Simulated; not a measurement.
The numbers below are computed, except where a source is named.
The mean radii <r> (bohr) of the occupied orbitals of an atom or ion are listed with their occupations. Level of theory: scalar-relativistic Kohn-Sham, PBE, spin-polarised, spherical densities, point nucleus (a radial shooting solver on a logarithmic mesh with Libxc functionals).

orbital  occ.      <r>
1s up       1  0.01044
1s down     1  0.01044
2s up       1  0.04386
2s down     1  0.04386
2p up       3  0.04359
2p down     3  0.04359
3s up       1   0.1142
3s down     1   0.1142
3p up       3   0.1232
3p down     3   0.1232
3d up       5   0.1133
3d down     5   0.1133
4s up       1   0.2441
4s down     1   0.2441
4p up       3   0.2720
4p down     3   0.2720
4d up       5   0.2808
4d down     5   0.2808
4f up       7   0.2679
4f down     7   0.2679
5s up       1   0.4860
5s down     1   0.4860
5p up       3   0.5602
5p down     3   0.5602
5d up       5   0.6370
5d down     5   0.6364
6s up       1    1.021
6s down     1    1.015
6p up       3    1.285
6p down     2    1.277
5f up       7   0.8010
5f down     7   0.7946
7s up       1    2.521
6d up       5    1.888
7s down     1    2.618
6d down     1    1.954

Name the element and its charge.

Answer. Z = 108, hassium, charge +1: Hs+ in [Hg] 5f14 6p(up 3, down 2) 6d6 7s2. The 1s radius gives Z: for a bare nucleus <r> = (2 gamma + 1)/(2Z) with gamma = sqrt(1 - (Z/c)^2), 0.01033 bohr for Z = 108, and screening makes it slightly larger (0.01044 here). The occupations add up to 107, and the charge is Z minus that.

The run behind this took 0.43 s on one thread (processor not recorded).
